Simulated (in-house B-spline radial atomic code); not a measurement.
## TDHF excitations of Po⁶⁺

Method: TDHF. Computed with a B-spline radial code for spherical atoms: linear response of the closed shell [Xe] 4f14 5d10 with bare exchange (time-dependent Hartree-Fock); scalar-relativistic (spin-free one-electron X2C), finite nucleus, no spin-orbit coupling, no double excitations, S, P, D and F terms only; shells from n = 3 respond. Only terms of natural parity with L up to 3 were computed.

Spin-orbit coupling is strong here, so these LS terms don't match observed levels.

Command:
```bash
python run_td.py task.json out
```
Settings (radii: box in bohr, nucleus in fm):
```
Z                        84
electrons                78
configuration            [Xe] 4f14 5d10
hamiltonian              x2c
method                   hf
box_radius               14.35
rms_radius               5.5628
intervals                69
```

Run time, properties included: 5.1 s on 1 thread of Intel(R) Xeon(R) Platinum 8375C CPU @ 2.90GHz (Ice Lake), on a shared host.

The lowest states, in the order of their Tamm-Dancoff energies; the method's threshold (minus the highest occupied level) is 110.48 eV. Labels give the largest channel, * marks a mixed state, and oscillator strengths are full-response dipole values. Energies in eV:

| state | full response | Tamm-Dancoff | oscillator strength |
| --- | --- | --- | --- |
| 5d → 6s 3D | ? | ? | - |
| 5d → 6s 1D | 27.067 | 27.095 | - |
| 5d → 6p 3P | 41.46 | 41.51 | - |
| 5d → 6p 3F | 42.33 | 42.37 | - |
| 5d → 6p 1F | 43.05 | 43.06 | - |
| 5d → 6p 1P | 43.71 | 43.80 | 1.18 |
| 5d → 5f 3P | 58.49 | 58.55 | - |
| 5d → 6d 3S | 60.49 | 60.53 | - |
| 5d → 5f 3F | 60.79 | 60.85 | - |
| 5d → 6d 3D | ? | ? | - |

Problem. Where does 5d → 6d 3D lie?

Solution. At 62.15 eV in full response, 62.17 eV in Tamm-Dancoff.

Problem. Where does 5d → 6s 3D lie?

Solution. At 25.747 eV in full response, 25.797 eV in Tamm-Dancoff.

Problem. How large is the singlet-triplet splitting of 5d → 6s (D terms) in Tamm-Dancoff?

Solution. 1.3 eV, from the unrounded values.

Problem. What polarisabilities and dispersion coefficient does the method give?

Solution. Dipole 2.189 bohr³, quadrupole 4.265 bohr⁵, C6 9.626 hartree·bohr⁶ for two such species.
